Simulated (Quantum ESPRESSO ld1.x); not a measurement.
The neon ion Ne2+, 8 electrons, occupied as [He] 2p4 3p2 (not the ground configuration). All-electron calculation, non-relativistic Kohn-Sham, exchange-only LDA, spin-polarised, spherical densities, point nucleus; open shells are filled with parallel spins first. Program: ld1.x of Quantum ESPRESSO 7.5.

Normalised radial functions P(r) = r R(r), r in bohr:

| r | 3p down |
|---|---|
| 0.007251 | 0.0007 |
| 0.008176 | 0.0009 |
| 0.009292 | 0.0011 |
| 0.01048 | 0.0014 |
| 0.01181 | 0.0018 |
| 0.01343 | 0.0023 |
| 0.01514 | 0.0029 |
| 0.01707 | 0.0036 |
| 0.0194 | 0.0046 |
| 0.02187 | 0.0058 |
| 0.02486 | 0.0074 |
| 0.02803 | 0.0093 |
| 0.0316 | 0.0116 |
| 0.03592 | 0.0146 |
| 0.04049 | 0.0182 |
| 0.04566 | 0.0226 |
| 0.05189 | 0.0283 |
| 0.05851 | 0.0348 |
| 0.06597 | 0.0427 |
| 0.07498 | 0.0528 |
| 0.08454 | 0.0642 |
| 0.09531 | 0.0776 |
| 0.1083 | 0.0943 |
| 0.1221 | 0.1124 |
| 0.1377 | 0.1330 |
| 0.1565 | 0.1576 |
| 0.1765 | 0.1830 |
| 0.199 | 0.2101 |
| 0.2261 | 0.2402 |
| 0.255 | 0.2683 |
| 0.2898 | 0.2967 |
| 0.3267 | 0.3198 |
| 0.3684 | 0.3371 |
| 0.4187 | 0.3465 |
| 0.4721 | 0.3437 |
| 0.5323 | 0.3269 |
| 0.605 | 0.2907 |
| 0.6821 | 0.2376 |
| 0.7691 | 0.1651 |
| 0.8741 | 0.0672 |
| 0.9855 | -0.0410 |
| 1.111 | -0.1603 |
| 1.263 | -0.2917 |
| 1.424 | -0.4096 |
| 1.605 | -0.5126 |
| 1.825 | -0.5962 |
| 2.057 | -0.6426 |
| 2.32 | -0.6548 |
| 2.636 | -0.6308 |
| 2.973 | -0.5779 |
| 3.378 | -0.4975 |
| 3.809 | -0.4089 |
| 4.295 | -0.3171 |
| 4.881 | -0.2253 |
| 5.504 | -0.1519 |
| 6.205 | -0.0945 |
| 7.053 | -0.0515 |
| 7.952 | -0.0262 |
| 8.966 | -0.0119 |
| 10.19 | -0.0044 |
| 11.49 | -0.0015 |

3p down (empty): eigenvalue -13.963 eV, 1 radial node at r = 0.943 bohr, <r> = 2.69 bohr, 90 % of the charge inside 4.13 bohr.

Timing: the run behind this took 0.91 s of wall time on one thread (processor not recorded).
